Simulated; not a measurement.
Results of a calculation; reference values are marked as such.
Cd3+, 45 electrons, occupied as [Kr] 4d9. Code: a radial shooting solver on a logarithmic mesh with Libxc functionals. Model: Dirac Kohn-Sham, BLYP, spin-unpolarised, spherical densities, finite nucleus; open shells fill j = l - 1/2 first; Fermi nuclear charge, rms radius 4.6087 fm.

Spin-orbit splittings of the eigenvalues, e(l+1/2) - e(l-1/2), with zeta = 2 splitting/(2l+1) and mean radii in bohr:

shell  occ.  splitting (eV)  zeta (eV)  <r> j=l-1/2  <r> j=l+1/2
2p        6           192.6      128.4       0.1112       0.1164
3p        6           34.39      22.92       0.3495       0.3605
3d       10           6.990      2.796       0.3326       0.3362
4p        6           5.938      3.959       0.9318       0.9616
4d        9          0.7739     0.3096        1.193        1.207
5p        0          0.6798     0.4532        2.626        2.692

Cost: the calculation behind this needed 0.18 s of wall time on one thread of Arm Neoverse N1. The host was shared, so the time is rough.
